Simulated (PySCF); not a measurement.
Excitations are Tamm–Dancoff values on a coarser integration grid. The basis has no diffuse functions, so Rydberg states are missing or too high.

## HB3O (charge 0, multiplicity 1)

Level of theory: CAM-B3LYP-D3(BJ)/def2-TZVP (PySCF). In this run the bonds changed from the drawn structure B1=BOB1. All values refer to the closed-shell singlet, which has not been established as the ground state; a triplet may lie lower.

```
Item                                                                 Result
-------------------------------------------  ------------------------------
HOMO                                                               -7.70 eV
dipole moment                                                        2.23 D
LUMO                                                               -2.52 eV
HOMO–LUMO gap                                                       5.19 eV
S1 excitation (TDA)                                                 1.54 eV
S1 oscillator strength                                                0.029
brightest of the four lowest singlets (TDA)                         4.61 eV
vertical ionisation energy (Delta-SCF)                              8.54 eV
total energy                                                   -150.1963 Ha
cost                                         around 70 core-seconds (rough)
```

```xyz
5

B     -0.6604    -1.3121    -0.0837
B     -1.1474     0.1879     0.2031
O     -0.3568     1.0913    -0.3498
B      0.5031    -0.0487     0.0319
H      1.6615     0.0816     0.1986
```
